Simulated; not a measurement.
Q: Coulomb parameter of the 4f shell of the terbium ion Tb3+ in the model configuration [Xe] 4f6.5 6s1.5, as a second difference U = [E(n + 0.5) + E(n - 0.5) - 2 E(n)] / (0.5)^2 with all orbitals relaxed. "Bare": the charge of the atom changes with n. "Screened": the 6s shell takes up the change at fixed total charge, which measures U(4f,4f) + U(6s,6s) - 2 U(4f,6s). Calculated with a radial shooting solver on a logarithmic mesh with Libxc functionals: scalar-relativistic Kohn-Sham, LDA (Slater exchange, Perdew-Wang correlation), spin-unpolarised, spherical densities, finite nucleus; Fermi nuclear charge, rms radius 5.06 fm. Estimate both.

A: U(bare) = 21.038 eV, U(screened by 6s) = 9.339 eV, against the Slater integral F0(4f,4f) = 32.833 eV with frozen orbitals.

Run times: 5 timed runs behind this needed 0.15 to 0.16 s of wall time each (median 0.15 s), on one thread (processor not recorded).
